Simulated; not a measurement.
Charge is removed step by step from the 5s level of the fermium ion Fm23+, starting from [Xe] 4f14 5d9. All-electron calculation, scalar-relativistic Kohn-Sham, SCAN, spin-unpolarised, spherical densities, finite nucleus; meta-GGA in the generalised Kohn-Sham scheme; Fermi nuclear charge, rms radius 5.89 fm (estimated from 0.836 A^(1/3) + 0.57 fm). Program: a radial shooting solver on a logarithmic mesh with Libxc functionals.

[
 {"removed (e)": "0", "E - E(0) (eV)": "0.000", "eigenvalue (eV)": "-966.58", "E minus straight line (eV)": "0.000"},
 {"removed (e)": "0.1", "E - E(0) (eV)": "96.769", "eigenvalue (eV)": "-970.46", "E minus straight line (eV)": "-1.750"},
 {"removed (e)": "0.2", "E - E(0) (eV)": "193.93", "eigenvalue (eV)": "-974.34", "E minus straight line (eV)": "-3.111"},
 {"removed (e)": "0.3", "E - E(0) (eV)": "291.47", "eigenvalue (eV)": "-978.23", "E minus straight line (eV)": "-4.084"},
 {"removed (e)": "0.4", "E - E(0) (eV)": "389.41", "eigenvalue (eV)": "-982.11", "E minus straight line (eV)": "-4.668"},
 {"removed (e)": "0.5", "E - E(0) (eV)": "487.73", "eigenvalue (eV)": "-986.00", "E minus straight line (eV)": "-4.864"},
 {"removed (e)": "0.6", "E - E(0) (eV)": "586.44", "eigenvalue (eV)": "-989.90", "E minus straight line (eV)": "-4.671"},
 {"removed (e)": "0.7", "E - E(0) (eV)": "685.54", "eigenvalue (eV)": "-993.80", "E minus straight line (eV)": "-4.088"},
 {"removed (e)": "0.8", "E - E(0) (eV)": "785.03", "eigenvalue (eV)": "-997.69", "E minus straight line (eV)": "-3.115"},
 {"removed (e)": "0.9", "E - E(0) (eV)": "884.91", "eigenvalue (eV)": "-1001.6", "E minus straight line (eV)": "-1.753"},
 {"removed (e)": "1", "E - E(0) (eV)": "985.18", "eigenvalue (eV)": "-1005.5", "E minus straight line (eV)": "0.000"}
]

Removing the whole electron costs 985.18 eV by Delta-SCF, against 966.58 eV from minus the eigenvalue at the starting occupation. Slater's transition state (half an electron removed) gives 986.00 eV. Integrating minus the eigenvalue over the occupation (Janak's theorem) gives 986.02 eV. In this scalar-relativistic scheme the density is built from large components alone, so the theorem holds only approximately. The mean slope of the eigenvalue, de/dn, is 38.9 eV per electron.

Time and hardware: 11 timed runs behind this took 0.18 to 0.21 s of wall time each (median 0.18 s), on one thread (processor not recorded).
